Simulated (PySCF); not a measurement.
Stepwise substitution at one centre (Sn C2H5-H). Isolated molecules, 0 K electronic values unless said otherwise. One relaxed conformer stands for each flexible species; it need not be the lowest. Strings in code marks are SMILES. In the def2 sets, heavy atoms carry core potentials. All members: neutral, multiplicity 1. Level: ωB97X-D3(BJ)/def2-TZVP // B3LYP-D3(BJ)/def2-SVP (PySCF). Delta-SCF ions had no search for a lower state.  The removal energy is E(N − 1 electrons) − E(N electrons) at the parent's geometry; ε(HOMO) is measured against the vacuum level.

```csv
species,−ε(HOMO) (eV),vertical ionisation energy (Delta-SCF) (eV)
`C[CH2][Sn]([CH2]C)([CH2]C)[CH2]C`,9.32,8.99
`C[CH2][SnH]([CH2]C)[CH2]C`,9.47,9.14
"`C[CH2][SnH2][CH2]C` (C–C–Sn–C torsion -180°, C–Sn–C–C torsion -178°)",9.64,withheld
`C[CH2][SnH3]`,10.12,9.94
`[SnH4]`,11.63,11.82
```

### Question
Fit vertical ionisation energy (Delta-SCF) = a + b·x to the 4 complete rows by least squares, with x = −ε(HOMO) in eV. Give a, b and the rms residual, and predict the withheld value.

### Answer
Means of the 4 rows: x̄ = 10.135, ȳ = 9.9725 eV. Σ(x − x̄)² = 3.3417 and Σ(x − x̄)(y − ȳ) = 4.1169, so b = 1.232 and a = ȳ − b·x̄ = -2.514 eV. The rms residual is 0.015 eV. At x = 9.64 the line gives 9.36 eV. The run for `C[CH2][SnH2][CH2]C` (C–C–Sn–C torsion -180°, C–Sn–C–C torsion -178°) gave 9.38 eV, so the line is off by 0.02 eV, within twice the rms residual.

Codes: PySCF.
